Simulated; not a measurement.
A set of 12 reactions (redistribution), with CCSD(T)/CBS values in kJ/mol:

```json
{"reaction": "`C[N](C)[Mg][F]` + `[OH][GeH2][GeH3]` → `C[N](C)[MgH]` + `[OH][GeH]([F])[GeH3]`", "ΔE": "104.8"}
{"reaction": "`[CH3][Nb](=[NH])([F])[F]` + `N[Si]S` → `[NH]=[Nb]([NH2])([F])[F]` + `C[Si]S`", "ΔE": "3.3"}
{"reaction": "`CO[Si](O)(Cl)Cl` + `O[SiH2][SiH](O)F` → `O[SiH2][Si](O)(Cl)Cl` + `CO[SiH](O)F`", "ΔE": "-17.7"}
{"reaction": "`C=[CH][GeH2][OH]` + `FC[NH][AlH2]` → `[OH][GeH2][NH]CF` + `C=[CH][AlH2]`", "ΔE": "57.1"}
{"reaction": "`[CH3][AlH][N]([SiH3])[SiH3]` + `N[SiH2][TeH]` → `[NH2][AlH][N]([SiH3])[SiH3]` + `C[SiH2][TeH]`", "ΔE": "-45.0"}
{"reaction": "`[Cl][SnH]([Cl])[Cl]` + `C[O][Al]([OH])[SiH3]` → `C[O][SnH]([Cl])[Cl]` + `[OH][Al]([SiH3])[Cl]`", "ΔE": "20.7"}
{"reaction": "`B[CH](Cl)[GaH][OH]` + `N[SiH]1C[SiH2]1` → `B[CH](Cl)[GaH2]` + `N[Si]1(O)C[SiH2]1`", "ΔE": "-67.9"}
{"reaction": "`[O]=[W]([F])(=[S])[Cl]` + `C[O][Sn][S]C` → `C[O][W](=[O])([F])=[S]` + `C[S][Sn][Cl]`", "ΔE": "-78.7"}
{"reaction": "`B[CH](O)[GeH3]` + `C[SiH](F)CN` → `BC[SiH](C)F` + `N[CH](O)[GeH3]`", "ΔE": "-26.8"}
{"reaction": "`OBC(F)[SiH3]` + `F[SiH2]C(F)Cl` → `OBC(F)Cl` + `F[SiH2]C(F)[SiH3]`", "ΔE": "-9.3"}
{"reaction": "`CC(C)[O][Hf]([OH])([OH])[F]` + `C#[C][GaH][Cl]` → `C#[C][Hf]([OH])([OH])[F]` + `CC(C)[O][GaH][Cl]`", "ΔE": "75.5"}
{"reaction": "`NB(F)[SeH]` + `[SiH3][SiH3]` → `FB[SeH]` + `N[SiH2][SiH3]`", "ΔE": "72.3"}
```

Computed with an electronic-structure code on PBE0-D4/def2-TZVP structures; ΔE is electronic, products minus reactants. CBS: MP2 limit from def2 TZ/QZ plus the TZ coupled-cluster correction, frozen cores. This one scheme is used for every species. Functionals use def2-TZVPP. B3LYP here is the variant with VWN-RPA as its local correlation; programs differ in this. def2 core potentials past Kr. For Ga, Ge, Hf, Mg, Nb, Se, Sn, Te, W outer-core shells are correlated without core-valence functions, which leaves a few kJ/mol of doubt a bond. Scalar relativity is left out up to krypton. Each species was taken in one conformer, which may not be the lowest. Close contacts that the SMILES don't draw, and that count in the energies: Cl···B 2.10 Å in `B[CH](Cl)[GaH][OH]`; Ga···Cl 2.52 Å in `B[CH](Cl)[GaH2]`.

Task: Give the mean, mean absolute and largest difference (level minus CCSD(T)/CBS, kJ/mol) for: PBE-D4, ωB97X-V, B2PLYP, PBE, B3LYP, MP2/def2-TZVPP, SCS-MP2/def2-TZVPP, CCSD/def2-TZVPP, CCSD(T)/def2-TZVPP, HF/def2-QZVPP, MP2/def2-QZVPP, SCS-MP2/def2-QZVPP, HF/CBS(def2), MP2/CBS(def2). (An estimate is asked.)

Result: The calculation gave: 
```tsv
level	mean	mean absolute	largest
PBE-D4	0.0	4.4	15.3
ωB97X-V	-1.0	3.1	-11.7
B2PLYP	0.3	2.0	-5.3
PBE	0.6	4.3	14.9
B3LYP	0.1	3.8	-11.8
MP2/def2-TZVPP	1.3	1.8	10.0
SCS-MP2/def2-TZVPP	0.6	2.1	6.5
CCSD/def2-TZVPP	-0.3	2.4	-7.6
CCSD(T)/def2-TZVPP	-0.4	1.8	-8.5
HF/def2-QZVPP	-3.1	8.2	-24.3
MP2/def2-QZVPP	1.7	2.0	11.0
SCS-MP2/def2-QZVPP	0.9	2.0	7.2
HF/CBS(def2)	-3.0	8.1	-24.1
MP2/CBS(def2)	1.7	2.3	10.8
```

The largest T1 diagnostic in the set is 0.022, for `[O]=[W]([F])(=[S])[Cl]` (customary mark 0.02).

CCSD(T)/CBS is a level of theory with its own doubt, and the functionals carry their triple-zeta basis error, so these figures describe this set and don't rank the functionals.

Wall-clock times of runs on species here (5 to 17 atoms): PBE-D4/def2-TZVPP single point (48 runs), 0.9 to 12 s each on 2 to 4 threads, plus one NVIDIA H100 GPU for 5 of the runs; PBE0-D4/def2-TZVPP single point (48 runs), 0.9 to 13 s each on 2 to 4 threads, plus one NVIDIA H100 GPU for 5 of the runs; MP2/def2-QZVPP single point (45 runs), 2.8 to 56 s each on 2 to 4 threads, plus one NVIDIA H100 GPU for 6 of the runs; CCSD(T)/def2-QZVPP single point (3 runs), 12 to 84 s each on 2 to 4 threads, plus one NVIDIA H100 GPU for 2 of the runs; CCSD(T)/def2-TZVPP single point (48 runs), 3.3 s to 19 min each on 2 to 4 threads, plus one NVIDIA H100 GPU for 8 of the runs; PBE0-D4/def2-TZVP vibrational analysis (32 runs), 20 s to 4.1 min each on 2 to 4 threads. They ran on various AMD EPYC, Arm Neoverse and Intel Xeon processors (where recorded). Some hosts and some GPUs were shared, so the times are rough. The program was a development build.
